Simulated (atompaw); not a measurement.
**Before and after: PAW (atompaw) potential for actinium (Ac)**

atompaw 4.2.0.5 input, output lines left out:

```
Ac 89
GGA-PBE scalarrelativistic loggrid 2001 logderivrange -4 5 226
7 7 6 5 0 0
7 0 1.5
7 1 0
6 2 1
5 3 0
0 0 0
c
c
c
c
c
c
v
c
c
c
c
v
v
c
c
c
v
c
v
3
3.00 2.55 2.40 2.80
y
4.8
n
n
y
0.6
n
y
3.8
n
custom rrkj gramschmidtortho sinc
4 1 vpsmatchnc
3.00
3.00
3.00
2.65
3.00
3.00
3.00
3.00
```

All-electron outer shells of the reference configuration (PBE, scalar-relativistic, ld1.x):

| shell | level (eV) | outermost node (bohr) | outermost maximum (bohr) |
| --- | --- | --- | --- |
| 5d | -82.90 | 0.45 | 0.86 |
| 6s | -43.35 | 0.84 | 1.45 |
| 6p | -22.87 | 0.95 | 1.75 |
| 7s | -6.24 | 1.90 | 3.67 |
| 6d | -4.75 | 1.17 | 2.62 |
| 7p | -3.08 | 2.38 | 4.95 |
| 5f | -2.65 | 0.47 | 1.27 |

Change: augmentation sinc compensation charge, radius 2.55 bohr; PAW radius 3.00 bohr; waves and projectors: custom polynom2 7 10 vanderbiltortho.

Cutoffs: the cutoffs (Ry, on a coarse ladder) from which the occupation-weighted sum of valence levels, in a spherical-Bessel basis at the reference potential, stays within 10 and 1 mRy of its value at 400 Ry; they do not see the model core or the augmentation charge, which bear on the density cutoff.

**Question.** What does the change do?

**Answer.** The potential gets harder (10 Ry and 15 Ry → 18 Ry and 40 Ry); both files keep a bound ghost (p, s); the range in which the s phases agree narrows (upper end at the end of the scan → -0.1); the range in which the f phases agree narrows (upper end 1.2 → -0.0).

```csv
quantity,base,changed
"cutoff, loose",10 Ry,18 Ry
"cutoff, tight",15 Ry,40 Ry
loose cutoff by channel (10 mRy a level),"s 8 Ry, p 8 Ry, d 8 Ry","s 6 Ry, p 10 Ry, d 8 Ry"
bound ghosts,"s, p","s, p"
s: phases at 3.01 bohr within 0.05 rad from the reference energy up to (Ry; the scan ends near 5),to the end of the scan,-0.1
p: phases at 3.01 bohr within 0.05 rad from the reference energy up to (Ry; the scan ends near 5),1.2,0.7
d: phases at 3.01 bohr within 0.05 rad from the reference energy up to (Ry; the scan ends near 5),2.4,1.8
f: phases at 3.01 bohr within 0.05 rad from the reference energy up to (Ry; the scan ends near 5),1.2,-0.0
lowest overlap eigenvalue by channel,"s 0.02, p 0.11, d 0.70, f 0.84","s 0.29, p 1.00, d 0.89, f 1.00"
```

 A true bound ghost makes a file unfit for plane-wave use even where its test errors are small: the radial tests pick states by their node count and pass the ghost by. The cutoffs see the waves, projectors and local potential, not the compensation charge or the core.

Cost: of two timed runs behind this, the shorter took 9.9 s of wall time and the longer 10 s, on one thread (processor not recorded).
